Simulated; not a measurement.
Gas-phase electronic energies from the program, PBE0-D4/def2-TZVP geometries. CCSD(T)/CBS is the MP2 limit (def2-TZVPP, def2-QZVPP) plus CCSD(T) − MP2 in def2-TZVPP, frozen cores. This one scheme is used for every species. DFT in def2-TZVPP. B3LYP here is the variant with VWN-RPA as its local correlation; programs differ in this. One conformer a species, not always the lowest.

Consider the formal exchange of groups at the Si–Cl bond: `C[SiH](S)Cl` + `[CH3][AlH2]` → `[CH3][AlH][SiH](C)S` + HCl.

```tsv
level	ΔE (kJ/mol)	difference from CCSD(T)/CBS
PBE0-D4	95.7	-8.4
ωB97M-V	113.7	9.6
B2PLYP	109.3	5.2
B3LYP	106.6	2.5
HF/def2-TZVPP	121.5	17.4
SCS-MP2/def2-TZVPP	111.3	7.2
MP2/def2-QZVPP	114.1	10.0
SCS-MP2/def2-QZVPP	113.7	9.6
HF/CBS(def2)	122.5	18.4
MP2/CBS(def2)	115.4	11.3
CCSD(T)/CBS	104.1	0
```

Largest T1 diagnostic among the species: 0.011.

In def2-TZVPP, CCSD(T) changes the Hartree–Fock value by −21.2 kJ/mol (the triples alone add −2.0 kJ/mol) and MP2 changes it by −9.9 kJ/mol. From PBE to PBE0 (25 % exact exchange), in def2-TZVPP and without D4, ΔE moves by +5.3 kJ/mol.

CCSD(T)/CBS has its own doubt, a few kJ/mol and more with outer-core shells, so smaller differences from it don't rank the levels.

Wall times of runs on species here (2 to 14 atoms): PBE0-D4/def2-TZVPP single point (4 runs), 0.2 to 4.5 s each on 2 to 4 threads; CCSD(T)/def2-QZVPP single point (2 runs), 0.95 s to 6.2 min each on 2 threads. The processor was Arm Neoverse V2 (where recorded). Some hosts were shared with other jobs. The program was a development build.
